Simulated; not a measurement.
Gas-phase electronic energies from the program, PBE0-D4/def2-TZVP geometries. CCSD(T)/CBS is the MP2 limit (def2-TZVPP, def2-QZVPP) plus CCSD(T) − MP2 in def2-TZVPP, frozen cores. This one scheme is used for every species. DFT in def2-TZVPP. B3LYP here is the variant with VWN-RPA as its local correlation; programs differ in this. Each species was taken in one conformer, which may not be the lowest.

`[AlH2][O]C[SiH2]S` + `CC[SiH2]F` → `CC[SiH](F)[AlH2]` + `OC[SiH2]S`  (formal exchange of groups at the Al–O bond)

```csv
level,ΔE (kcal/mol),difference from CCSD(T)/CBS
PBE-D4,32.4,-4.5
r2SCAN-D4,36.9,0.0
B3LYP-D4,37.7,0.8
ωB97X-V,36.3,-0.6
B2PLYP,38.6,1.7
CCSD/def2-TZVPP,37.3,0.4
CCSD(T)/def2-TZVPP,37.2,0.3
HF/def2-QZVPP,39.8,2.9
MP2/def2-QZVPP,39.8,2.9
HF/CBS(def2),39.8,2.9
CCSD(T)/CBS,36.9,0
```

Largest T1 diagnostic among the species: 0.013.

From PBE to PBE0 (25 % exact exchange), in def2-TZVPP and without D4, ΔE moves by +0.8 kcal/mol.

CCSD(T)/CBS has its own doubt, a few kJ/mol and more with outer-core shells, so smaller differences from it don't rank the levels.

Wall times of runs on species here: CCSD(T)/def2-TZVPP single point (4 runs), 7.5 s to 3 min each. They ran on 2 to 4 threads of AMD EPYC 7R13 or Arm Neoverse V2 (where recorded), plus one NVIDIA H100 GPU for one of the runs. Some shared hosts and GPUs; development build.
